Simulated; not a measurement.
# Cost against result

Saddle point of CH$_{4}$BFO, closed shell (CH₄BFO ([CH3][O][BH][F]) → CH₂BFO ([F][B]1[CH2][O]1) + H₂; bonds formed: B1–C4, H2–H5; bonds broken: B1–H2, C4–H5), PBE0-D4/def2-TZVP structure:

| atom | x (Å) | y (Å) | z (Å) |
| --- | --- | --- | --- |
| B1 | -0.0127 | -0.7234 | -0.0658 |
| H2 | 0.4844 | -0.8132 | -1.3016 |
| O3 | -1.2486 | -0.0655 | -0.0715 |
| C4 | -0.2208 | 0.8034 | 0.3578 |
| H5 | 0.8487 | -0.0732 | -0.7676 |
| F6 | 0.3927 | -1.7811 | 0.6605 |
| H7 | -0.0907 | 1.7001 | -0.2462 |
| H8 | -0.1531 | 0.9526 | 1.4345 |

Barriers are electronic and count from the start structure reached by relaxing down the imaginary mode.

Computed with an electronic-structure code (basis: as named in each row); correlated methods freeze the cores. B3LYP uses VWN-RPA correlation. Extrapolation: Hartree–Fock as exp(−7.88 √X), correlation as X^−2.97.

Times are rough, for one single point on 2 threads of a shared host (Intel Xeon Platinum 8488C).

The estimate by CCSD(T) at an estimated basis limit (MP2 extrapolated from triple and quadruple zeta, plus CCSD(T) − MP2 in triple zeta) is 3.350 eV.

```tsv
method	basis	time (s)	barrier (eV)	method less estimate
HF	STO-3G	under 1	6.048	2.698
PBE-D4	STO-3G	under 1	4.537	1.187
SPW92	def2-SVP	under 1	2.545	-0.804
B3LYP-D4	6-31G	under 1	3.809	0.460
PBE-D4	def2-SVP	under 1	2.758	-0.592
PBE0-D4	def2-SVP	under 1	3.009	-0.341
SPW92	def2-TZVPP	1	2.607	-0.743
BLYP-D4	def2-TZVPP	1	3.143	-0.207
B3LYP-D4	def2-TZVPP	2	3.309	-0.040
PBE-D4	def2-TZVPP	2	2.811	-0.539
PBE0-D4	def2-TZVPP	2	3.051	-0.298
CAM-B3LYP-D4	def2-TZVPP	2	3.393	0.044
BHLYP-D4	def2-TZVPP	2	3.625	0.275
wB97M-V	def2-SVP	2	3.203	-0.147
r2SCAN-D4	def2-TZVPP	3	3.012	-0.337
r2SCAN0-D4	def2-TZVPP	3	3.185	-0.164
CCSD(T)	def2-SVP	3	3.416	0.066
RPA on PBE	def2-TZVPP	3	3.336	-0.014
B2PLYP	def2-TZVPP	3	3.357	0.007
PBE-QIDH	def2-TZVPP	3	3.252	-0.098
wB97X-V	def2-TZVPP	4	3.302	-0.047
wB97M-V	def2-TZVPP	4	3.268	-0.082
B97M-V	def2-TZVPP	6	3.074	-0.276
MP2	def2-QZVPP	17	3.270	-0.079
CCSD(T)	def2-TZVPP	44	3.355	0.005
```

All methods are single points on the PBE0-D4 structures.

T1 diagnostic: at most 0.015.

Labels in which every atom is bracketed show which atoms are joined, not bond orders.
